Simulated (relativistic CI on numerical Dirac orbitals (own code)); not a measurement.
**Calculated levels, Ac XXIX**

Method of calculation: Dirac-Coulomb-Breit CI, separate exchange-only KLI orbitals for each configuration, a model potential for QED, unscaled Slater integrals (own radial code, finite nucleus).

Configuration list (outside the closed core [Kr] 4d10): 4f¹⁴5s, 4f¹⁴5p, 4f¹³5s², 4f¹⁴5d, 4f¹²5s5p², 4f¹³5s5p, 4f¹⁴5f, 4f¹³5p², 4f¹²5s²5p, 4f¹⁴5g, 4f¹²5s5d², 4f¹³5p5d, 4f¹²5s²5d, 4f¹³5s5d, 4f¹⁴6s, 4f¹²5s5p5d. Levels of other configurations are missing.

The lowest level is 4f¹⁴5s ²S1/2, with 100 % of that term; Hund's rules for 4f¹⁴5s give ²S with J = 1/2, in agreement.

```
No.  Configuration  Term     J  E (cm⁻¹)    %  Next component (%)  Landé g  Lifetime (s)
  1         4f¹⁴5s    ²S   1/2         0  100                        1.999              
  2         4f¹⁴5p   ²P°   1/2    501963  100                        0.662      2.72e-11
  3        4f¹³5s²   ²F°   7/2    918120   99       1 4f¹³5p² ²F°    1.139              
  4         4f¹⁴5p   ²P°   3/2    968835  100                        1.332      3.70e-12
  5        4f¹³5s²   ²F°   5/2    991169   99       1 4f¹³5p² ²F°    0.852      1.64e-04
  6       4f¹³5s5p    ⁴D   7/2   1357590   35               26 ⁴F    1.197      4.56e-09
  7       4f¹³5s5p    ²G   7/2   1392762   34               28 ⁴D    1.108      9.34e-11
  8       4f¹³5s5p    ⁴G   9/2   1395218   37               37 ²G    1.188      7.81e-11
  9       4f¹³5s5p    ²D   5/2   1399369   31               23 ⁴F    1.085      7.36e-11
 10       4f¹³5s5p    ⁴G   5/2   1432807   57               19 ²F    0.759      1.18e-09
 11       4f¹³5s5p    ²D   5/2   1469954   33               21 ²F    1.009      9.17e-11
 12       4f¹³5s5p    ²G   7/2   1470361   41               31 ⁴G    0.990      7.60e-11
 13       4f¹³5s5p    ⁴F   3/2   1475903   48               37 ²D    0.660      6.89e-11
 14         4f¹⁴5d    ²D   3/2   1753015  100                        0.797      1.56e-12
 15       4f¹³5s5p    ⁴G  11/2   1825003  100                        1.269      1.05e-06
 16       4f¹³5s5p    ²D   3/2   1835877   68               30 ⁴D    0.911      2.42e-08
 17         4f¹⁴5d    ²D   5/2   1837891   65      16 4f¹³5s5p ⁴D    1.195      5.23e-12
 18         4f¹⁴5d    ²D   5/2   1841185   34      25 4f¹³5s5p ⁴D    1.155      1.04e-11
 19       4f¹³5s5p    ²F   7/2   1846537   33               32 ⁴F    1.223      2.96e-10
 20       4f¹³5s5p    ⁴F   9/2   1847401   58               25 ²G    1.247      4.42e-10
 21       4f¹³5s5p    ⁴D   1/2   1888121  100                       -0.010      5.93e-07
 22       4f¹³5s5p    ⁴D   3/2   1902974   53               29 ⁴F    0.892      2.18e-10
 23       4f¹³5s5p    ²G   9/2   1906762   54               45 ⁴G    1.135      1.76e-11
 24       4f¹³5s5p    ²D   5/2   1914671   31               30 ²F    1.059      6.31e-12
 25       4f¹³5s5p    ⁴F   7/2   1920883   32               29 ²F    1.104      1.26e-10
 26       4f¹³5s5p    ²G   9/2   1920993   84               15 ⁴F    1.142      2.78e-12
 27       4f¹³5s5p    ²D   5/2   1922897   55               40 ⁴F    1.115      3.96e-12
 28        4f¹³5p²   ²F°   7/2   1933127   35              20 ⁴F°    1.141      1.10e-11
 29       4f¹³5s5p    ²F   7/2   1934822   72               18 ²G    1.115      2.31e-12
 30       4f¹³5s5p    ²D   3/2   1988428   76               21 ⁴F    0.714      2.44e-12
 31       4f¹³5s5p    ²G   7/2   1993831   71               17 ²F    0.949      2.42e-12
 32       4f¹³5s5p    ²F   5/2   2007534   76               10 ⁴G    0.874      2.28e-12
 33        4f¹³5p²   ²F°   5/2   2010265   39              30 ⁴G°    0.850      1.09e-11
 34      4f¹²5s²5p   ⁴G°  11/2   2343013   60              20 ²H°    1.199      2.33e-08
 35      4f¹²5s²5p   ²I°  13/2   2349525   44              28 ⁴I°    1.116      2.74e-07
 36      4f¹²5s²5p   ²F°   7/2   2357266   32              32 ⁴D°    1.192      2.02e-08
 37      4f¹²5s²5p   ²G°   9/2   2361660   35              27 ²H°    1.087      5.39e-08
 38        4f¹³5p²   ⁴F°   9/2   2364875   57              28 ⁴G°    1.250      3.10e-12
 39        4f¹³5p²   ²F°   5/2   2373127   48              31 ⁴F°    0.988      3.10e-12
 40        4f¹³5p²   ²P°   3/2   2374567   61              23 ²D°    1.164      5.24e-12
 41        4f¹³5p²   ²H°  11/2   2374915   64              31 ⁴G°    1.144      5.22e-12
 42        4f¹³5p²   ²D°   5/2   2382626   69              20 ⁴D°    1.205      4.76e-12
 43        4f¹³5p²   ²G°   7/2   2383786   42              17 ⁴D°    1.076      3.24e-12
 44        4f¹³5p²   ²F°   7/2   2391582   51              37 ⁴D°    1.228      4.16e-12
 45        4f¹³5p²   ²G°   9/2   2396611   67              21 ⁴G°    1.119      4.50e-12
 46      4f¹²5s²5p   ²D°   3/2   2398220   41              27 ²P°    1.039      4.38e-09
 47      4f¹²5s²5p   ²F°   5/2   2400384   46              23 ⁴G°    0.923      1.12e-08
 48      4f¹²5s²5p   ⁴I°  11/2   2415828   53              20 ²I°    0.992      6.87e-09
 49      4f¹²5s²5p   ⁴G°   9/2   2417550   33              31 ⁴H°    1.045      5.84e-10
 50      4f¹²5s²5p   ⁴G°   7/2   2428112   32              25 ²G°    1.026      4.67e-09
 51        4f¹³5p²   ⁴F°   3/2   2430093   75              19 ²D°    0.517      3.30e-12
 52      4f¹²5s²5p   ²H°   9/2   2433125   32              25 ²G°    0.999      7.73e-10
 53      4f¹²5s²5p   ⁴F°   5/2   2434419   40              28 ⁴D°    1.128      1.23e-09
 54      4f¹²5s²5p   ²F°   7/2   2440650   30              28 ⁴G°    1.059      5.99e-10
 55        4f¹³5p²   ²P°   1/2   2444276   66              29 ⁴D°    0.462      5.04e-12
 56        4f¹³5p²   ²H°   9/2   2449383   60              20 ²G°    0.989      5.23e-12
 57        4f¹³5p²   ⁴G°   7/2   2450829   42              31 ²F°    1.052      2.95e-12
 58        4f¹³5p²   ⁴G°   5/2   2454028   48              20 ²F°    0.804      3.25e-12
 59      4f¹²5s²5p   ²P°   1/2   2464397   43              40 ⁴D°    0.674      1.08e-09
 60        4f¹³5p²   ²D°   3/2   2464818   60              30 ⁴D°    0.932      4.49e-12
 61        4f¹³5p²   ²G°   7/2   2466737   59              13 ²F°    0.972      4.84e-12
 62      4f¹²5s²5p   ⁴P°   3/2   2470024   27              21 ⁴D°    1.209      1.82e-10
 63        4f¹³5p²   ²F°   5/2   2472623   40              23 ²D°    1.050      4.29e-12
 64      4f¹²5s²5p   ⁴G°   5/2   2474577   27              25 ²D°    1.049      8.53e-11
 65      4f¹²5s²5p   ²K°  13/2   2482750   72              25 ²I°    0.970      2.24e-06
 66      4f¹²5s²5p   ²H°  11/2   2487427   64              32 ²I°    1.037      5.30e-10
 67      4f¹²5s²5p   ⁴P°   1/2   2492265   54              28 ⁴D°    1.802      1.54e-08
 68      4f¹²5s²5p   ⁴I°   9/2   2493800   46              37 ²H°    0.854      2.77e-09
 69      4f¹²5s²5p   ⁴D°   3/2   2503232   48              29 ²P°    1.239      5.00e-10
 70      4f¹²5s²5p   ²G°   7/2   2508605   40              25 ⁴H°    0.905      2.89e-10
```

Energies count from the lowest computed level; ° marks odd parity; lifetimes are radiative, by E1, M1, E2, M2 decay to levels of this space only; some are left blank where a channel outside the calculation adds to the decay or the decay crosses a small, uncertain gap.

The mean weight of the leading LS term, summed over parents, in these 70 levels is 55 %, and that of the leading jj configuration (from the same eigenvectors) 95 %, so jj coupling describes them better and the LS labels are nominal.

At this charge energies of transitions that change n are usually good to better than 1 %, and those within a shell (Δn = 0) to a few per cent.

LS names give the leading component of a level, which can be under half, so a name can repeat, a term be missing and a line seem to break the LS rules.

Cost: the calculation behind this needed 2 s of wall time on one thread (processor not recorded).
